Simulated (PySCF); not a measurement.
Constitutional and geometric isomers with formula C2H2N2. Isolated molecules, 0 K electronic values unless said otherwise. Strings in code marks are SMILES.

Computed with B3LYP-D3(BJ)/def2-TZVP (PySCF). B3LYP has the VWN-RPA correlation part, as in Gaussian. Delta-SCF ions had no search for a lower state. Excitations are Tamm–Dancoff values on a coarser integration grid. The basis has no diffuse functions, so Rydberg states are missing or too high.

| species | S1 oscillator strength | vertical ionisation energy (Delta-SCF) (eV) | S1 excitation (TDA) (eV) | S1–T1 gap (TDA) (eV) |
|---|---|---|---|---|
| `C=NC#N` | 0.001 | 10.96 | 4.12 | 0.54 |
| `N=C=C=N` | 0.000 | 8.76 | 1.74 | 0.61 |
| `[H]/N=c1\cn1` | 0.000 | 9.92 | 3.80 | 0.58 |
